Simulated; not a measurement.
# Worked example: C3H8BCl + C4H10O → C3H9BO + C4H9Cl

Species: C3H8BCl `CC(C)BCl`, singlet; C4H10O (tert-butanol) `CC(C)(C)O`, singlet; C3H9BO `CC(C)BO`, singlet; C4H9Cl (2-chloro-2-methylpropane) `CC(C)(C)Cl`, singlet. The partners trade Cl for OH: B–Cl and C–OH bonds give way to B–OH and C–Cl.

Shapes, held fixed at every level: PBE0-D4/def2-TZVP. Flexible molecules stand in one conformer, not always the lowest. Programs: an electronic-structure code. Electronic energies: no zero-point or thermal term.

At CCSD(T)/CBS estimate; 1 Eh = 2625.50 kJ/mol:

```
species  energy (Eh)
C3H8BCl  -603.588675
 C4H10O  -233.416703
 C3H9BO  -219.600436
 C4H9Cl  -617.428435
```

Q: Work out ΔE of the reaction at this level.

A: 
1. Products less reactants: (-219.600436) + (-617.428435) − [(-603.588675) + (-233.416703)] = -0.023493 Eh = -61.7 kJ/mol.

Other levels give -64.1 (MP2/def2-TZVPP) to -57.1 kJ/mol (wB97X-V/def2-TZVPP). No measured value is set beside it here. The CBS estimate extrapolates MP2 from def2-TZVPP and def2-QZVPP and adds CCSD(T) − MP2 in the triple-zeta set, cores frozen.

Timing: 27 of the runs behind this (inputs of 13 to 15 atoms) needed 2 s to 17 min of wall time each (median 6.5 s), on 4 threads of Arm Neoverse V1 or Intel Xeon 6975P-C. The hosts were shared with other jobs. The program was a development build.
